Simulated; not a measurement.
Q: The table gives one normalised radial function P(r) = r R(r) (large component) of Cm2.25+ in [Kr] 4d10 4f14 5s1.75 5p6 5d10 5f8 6s2 6p6 (r in bohr). Calculated with a radial shooting solver on a logarithmic mesh with Libxc functionals: Dirac Kohn-Sham, PBE, spin-unpolarised, spherical densities, finite nucleus; open shells fill j = l - 1/2 first; Fermi nuclear charge, rms radius 5.8153 fm.

r            P
0.0006028   0.0562
0.0007018   0.0619
0.0008105   0.0678
0.0009435   0.0744
0.00109     0.0810
0.001269    0.0883
0.001465    0.0955
0.001692    0.1029
0.00197     0.1106
0.002275    0.1177
0.002648    0.1247
0.003058    0.1306
0.00356     0.1355
0.004112    0.1385
0.004749    0.1392
0.005528    0.1368
0.006384    0.1307
0.007433    0.1195
0.008584    0.1036
0.009993    0.0804
0.01154     0.0522
0.01333     0.0178
0.01552    -0.0244
0.01792    -0.0680
0.02086    -0.1150
0.02409    -0.1560
0.02805    -0.1897
0.03239    -0.2059
0.03741    -0.2003
0.04355    -0.1651
0.05029    -0.1019
0.05855    -0.0076
0.06762     0.0968
0.07872     0.2022
0.09091     0.2722
0.105       0.2876
0.1222      0.2256
0.1412      0.0926
0.1643     -0.0985
0.1898     -0.2762
0.2209     -0.3911
0.2552     -0.3762
0.2947     -0.2225
0.343       0.0536
0.3962      0.3378
0.4612      0.5448
0.5326      0.5632
0.6201      0.3618
0.7161      0.0066
0.827      -0.4075
0.9628     -0.7836
1.112      -0.9953
1.294      -1.0351
1.495      -0.9251
1.74       -0.7171
2.01       -0.4983
2.321      -0.3068
2.702      -0.1601
3.121      -0.0750
3.633      -0.0285
4.196      -0.0095
4.885      -0.0024
5.641      -0.0005

Which n and l does it have? It may be an empty orbital.

A: n = 6, l = 0: the number of nodes gives n - l - 1 = 5, the rise at small r points to l (this Dirac orbital starts outside the nucleus as r^gamma with gamma = sqrt((l + 1)^2 - (Z/c)^2) = 0.71; the j = 1/2 orbital of l + 1 starts with the same power, but with a smaller coefficient, and then steepens), and the extent must fit the shell. The curve is that of 6s1/2. 6s1/2: eigenvalue -69.214 eV, 5 radial nodes at r = 0.0142, 0.0592, 0.152, 0.334, 0.718 bohr, <r> = 1.36 bohr, 90 % of the charge inside 1.93 bohr.

The run behind this took 0.21 s of wall time on one thread (processor not recorded).
